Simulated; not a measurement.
W, 74 electrons, occupied as [Xe] 4f14 5d4.5 6s1.5 (fractional occupations, a model configuration).

All-electron calculation, Dirac Kohn-Sham, SOGGA, spin-unpolarised, spherical densities, finite nucleus; open shells fill j = l - 1/2 first; Fermi nuclear charge, rms radius 5.3658 fm. Program: a radial shooting solver on a logarithmic mesh with Libxc functionals.

Energy parts (hartree):
part                       energy
total                 -16158.0182
kinetic                18194.6893
electron-nucleus      -40362.7968
Hartree                 6329.8096
exchange-correlation    -319.7202

Orbitals (lengths in bohr, moments of r in powers of bohr; r(90%) holds 90 % of the orbital's charge):
[
 {"orbital": "1s1/2", "occ.": "2", "eigenvalue (hartree)": "-2548.357", "r(90%)": "0.0334"},
 {"orbital": "2s1/2", "occ.": "2", "eigenvalue (hartree)": "-439.5231", "r(90%)": "0.120"},
 {"orbital": "2p1/2", "occ.": "2", "eigenvalue (hartree)": "-420.4397", "r(90%)": "0.106"},
 {"orbital": "2p3/2", "occ.": "4", "eigenvalue (hartree)": "-370.7579", "r(90%)": "0.116"},
 {"orbital": "3s1/2", "occ.": "2", "eigenvalue (hartree)": "-101.1631", "r(90%)": "0.295"},
 {"orbital": "3p1/2", "occ.": "2", "eigenvalue (hartree)": "-92.63589", "r(90%)": "0.287"},
 {"orbital": "3p3/2", "occ.": "4", "eigenvalue (hartree)": "-81.89425", "r(90%)": "0.307"},
 {"orbital": "3d3/2", "occ.": "4", "eigenvalue (hartree)": "-67.48467", "r(90%)": "0.280"},
 {"orbital": "3d5/2", "occ.": "6", "eigenvalue (hartree)": "-65.14785", "r(90%)": "0.286"},
 {"orbital": "4s1/2", "occ.": "2", "eigenvalue (hartree)": "-20.80892", "r(90%)": "0.646"},
 {"orbital": "4p1/2", "occ.": "2", "eigenvalue (hartree)": "-17.26899", "r(90%)": "0.662"},
 {"orbital": "4p3/2", "occ.": "4", "eigenvalue (hartree)": "-14.77673", "r(90%)": "0.710"},
 {"orbital": "4d3/2", "occ.": "4", "eigenvalue (hartree)": "-8.95103", "r(90%)": "0.757"},
 {"orbital": "4d5/2", "occ.": "6", "eigenvalue (hartree)": "-8.49175", "r(90%)": "0.774"},
 {"orbital": "4f5/2", "occ.": "6", "eigenvalue (hartree)": "-1.20287", "r(90%)": "1.00"},
 {"orbital": "4f7/2", "occ.": "8", "eigenvalue (hartree)": "-1.12067", "r(90%)": "1.02"},
 {"orbital": "5s1/2", "occ.": "2", "eigenvalue (hartree)": "-2.84049", "r(90%)": "1.54"},
 {"orbital": "5p1/2", "occ.": "2", "eigenvalue (hartree)": "-1.79373", "r(90%)": "1.73"},
 {"orbital": "5p3/2", "occ.": "4", "eigenvalue (hartree)": "-1.43453", "r(90%)": "1.89"},
 {"orbital": "5d3/2", "occ.": "4", "eigenvalue (hartree)": "-0.14619", "r(90%)": "3.41"},
 {"orbital": "5d5/2", "occ.": "0.5", "eigenvalue (hartree)": "-0.12111", "r(90%)": "3.62"},
 {"orbital": "6s1/2", "occ.": "1.5", "eigenvalue (hartree)": "-0.19267", "r(90%)": "4.83"}
]

The highest occupied level is 5d5/2 at -3.296 eV. Summed over all electrons, <r^2> = 68.30 bohr^2, which gives a Langevin (diamagnetic) susceptibility term of -54.1 x 10^-6 cm^3/mol. The electron density at the nucleus is 1.422e+06 e/bohr^3. The density falls to 0.001 e/bohr^3 at r = 4.75 bohr.

Cost: the run behind this needed 0.13 s of wall time on one thread (processor not recorded).
